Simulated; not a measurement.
Species: Ta16+. Configuration: [Kr] 4d9.5 4f11 5s0.5 (fractional occupations, a model configuration). All-electron calculation, non-relativistic Kohn-Sham, HCTH/407, spin-polarised, spherical densities, point nucleus; open shells are filled with parallel spins first (spin-orbit coupling, left out, can overturn this in heavy ions); relativity is left out, which matters for an element this heavy. Program: a radial shooting solver on a logarithmic mesh with Libxc functionals.

Normalised radial functions P(r) = r R(r), r in bohr:

r,4p up,5s down
0.00229,0.0098,0.0947
0.003417,0.0209,0.1294
0.005097,0.0437,0.1686
0.007604,0.0887,0.2030
0.01134,0.1715,0.2122
0.01692,0.3085,0.1630
0.02525,0.4945,0.0222
0.03766,0.6526,-0.1946
0.05664,0.5758,-0.3472
0.08449,0.0368,-0.1789
0.126,-0.7615,0.3067
0.188,-0.8453,0.4557
0.2805,0.4119,-0.2581
0.4185,1.6095,-0.7021
0.6243,1.2593,0.2982
0.9314,0.3676,1.2200
1.389,0.0326,0.7354
2.073,0.0005,0.1003
3.092,0.0000,0.0023

4p up: eigenvalue -727.57 eV, 2 radial nodes at r = 0.0861, 0.253 bohr, <r> = 0.496 bohr, 90 % of the charge inside 0.717 bohr. 5s down (empty): eigenvalue -347.15 eV, 4 radial nodes at r = 0.0264, 0.0993, 0.250, 0.572 bohr, <r> = 1.00 bohr, 90 % of the charge inside 1.40 bohr.

Timing: the run behind this needed 0.18 s (wall time) on one thread (processor not recorded).
